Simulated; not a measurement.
C$_{5}$H$_{5}$N, charge +1, doublet (typed; the unrestricted solution is spin-contaminated), geometry from GFN2-xTB (a state made from the parent by changing its charge; the spin is typed, not shown lowest). Base run: HF/def2-SVP.

Geometry (Å):
```xyz
11

C     -0.4413     1.2589     0.0413
C     -1.3471     0.2348    -0.1576
C     -0.8394    -1.0709    -0.1939
N      0.4313    -1.2304    -0.0404
C      1.3278    -0.3224     0.1482
C      0.9094     1.0141     0.1986
H     -0.8005     2.2837     0.0749
H     -2.4086     0.3907    -0.2841
H     -1.4774    -1.9329    -0.3451
H      2.3671    -0.6052     0.2618
H      1.6441     1.7903     0.3556
```
Charge +1, spin multiplicity 2.
Orbitals are unrestricted.
All else is at the program's defaults.
Base energy -246.21827 Eh.

Each row names what was changed in the base input (with any setting that the change needs).

```json
[
 {"change": "base", "ΔE vs base (mEh)": "0.000"},
 {"change": "nuclear_model = gaussian", "ΔE vs base (mEh)": "0.022"},
 {"change": "point_charge = charge:1.0 position_ang:2.8491, -4.4956, -0.839", "ΔE vs base (mEh)": "101.8"},
 {"change": "lower_state_search = off", "ΔE vs base (mEh)": "0.000"},
 {"change": "point_charge = charge:-1.0 position_ang:4.7744, 2.2008, 1.8451", "ΔE vs base (mEh)": "-103.0"},
 {"change": "lower_state_search = full", "ΔE vs base (mEh)": "0.000"},
 {"change": "point_charge = charge:0.5 position_ang:-4.0846, 3.6925, 1.4945", "ΔE vs base (mEh)": "45.595"},
 {"change": "forces = on", "ΔE vs base (mEh)": "0.000"},
 {"change": "fitting.mean_field = cc-pVTZ-JKFIT", "ΔE vs base (mEh)": "0.088"},
 {"change": "accuracy = high", "ΔE vs base (mEh)": "-0.003"},
 {"change": "fitting.mean_field = def2-universal-JKFIT", "ΔE vs base (mEh)": "0.150"}
]
```
